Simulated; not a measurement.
The numbers below are computed, except where a source is named.
Species: Bk4+. Configuration: [Rn] 5f7. Level of theory: scalar-relativistic Kohn-Sham, r2SCAN, spin-polarised, spherical densities, finite nucleus; open shells are filled with parallel spins first (spin-orbit coupling, left out, can overturn this in heavy ions); meta-GGA in the generalised Kohn-Sham scheme; Fermi nuclear charge, rms radius 5.82 fm (estimated from 0.836 A^(1/3) + 0.57 fm) (a radial shooting solver on a logarithmic mesh with Libxc functionals).

Radial electron density D(r) = 4 pi r^2 rho(r):

| r (bohr) | D(r) (e/bohr) | spin D(r) |
|---|---|---|
| 0.002224 | 71.39 | -0.0000761 |
| 0.002966 | 92.59 | -0.000101 |
| 0.003987 | 114.9 | -0.000134 |
| 0.005318 | 133.0 | -0.000183 |
| 0.00715 | 142.4 | -0.000278 |
| 0.009537 | 139.5 | -0.000477 |
| 0.01282 | 128.7 | -0.000911 |
| 0.0171 | 125.1 | -0.00171 |
| 0.02281 | 143.6 | -0.00300 |
| 0.03067 | 179.1 | -0.00483 |
| 0.0409 | 193.4 | -0.00617 |
| 0.05499 | 168.4 | 0.00160 |
| 0.07334 | 154.5 | 0.0629 |
| 0.09782 | 182.5 | 0.311 |
| 0.1315 | 173.5 | 0.949 |
| 0.1754 | 122.9 | 1.78 |
| 0.2358 | 132.3 | 1.92 |
| 0.3145 | 125.9 | 0.686 |
| 0.4195 | 67.05 | 0.0293 |
| 0.564 | 47.23 | 2.85 |
| 0.7523 | 39.50 | 6.90 |
| 1.011 | 22.83 | 7.24 |
| 1.349 | 13.65 | 4.26 |
| 1.814 | 6.195 | 1.33 |
| 2.419 | 1.446 | 0.206 |
| 3.226 | 0.1337 | 0.0146 |
| 4.338 | 0.003426 | 0.000435 |

D(r) has 4 maxima, at r = 0.00768, 0.0390, 0.110, 0.268 bohr, and minima at 0.0158, 0.0693, 0.193 bohr, inside which lie 1.82, 10.80, 30.23 electrons.

Cost: the calculation behind this took 0.41 s of wall time on one thread (processor not recorded).
